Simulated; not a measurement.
Reactions of H7NOSiSn (`N[SiH2][O][SnH3]`).

Program: an electronic-structure code. Geometries: PBE0-D4/def2-TZVP. ΔE: electronic, gas phase. CBS: MP2 limit from def2 TZ/QZ plus the TZ coupled-cluster correction, frozen cores. This one scheme is used for every species. Functionals use def2-TZVPP. def2 core potentials past Kr. For Sn outer-core shells are correlated without core-valence functions, which leaves a few kJ/mol of doubt a bond. Each species was taken in one conformer, which may not be the lowest.

```tsv
reaction	MP2/CBS(def2) (kJ/mol)	PBE0-D4 (kJ/mol)	PBE-D4 (kJ/mol)	CCSD(T)/CBS(def2) (kJ/mol)
`N[SiH2][O][SnH3]` + `BO` → `BO[SiH2]N` + `[OH][SnH3]`	28	26	26	27
`N[SiH2][O][SnH3]` + `C=O` → `N[SiH2]C=O` + `[OH][SnH3]`	150	134	125	146
`N[SiH2][O][SnH3]` + `N[SiH](F)S` → `N[SiH2]S[SiH](N)F` + `[OH][SnH3]`	53	42	38	56
`N[SiH2][O][SnH3]` + `[CH3][SnH3]` → `[CH3][SnH2][SiH2]N` + `[OH][SnH3]`	114	101	92	113
`N[SiH2][O][SnH3]` + `O[SiH3]` → `N[SiH2]O[SiH3]` + `[OH][SnH3]`	5	3	3	5
```

Largest T1 diagnostic: 0.015, for `C=O`.

Wall times of runs on species here: CCSD(T)/def2-TZVPP single point (12 runs), 1 s to 6.3 min each. They ran on 2 to 4 threads of various AMD EPYC and Arm Neoverse processors (where recorded), plus one NVIDIA H100 GPU for one of the runs. Some shared hosts and GPUs; development build.
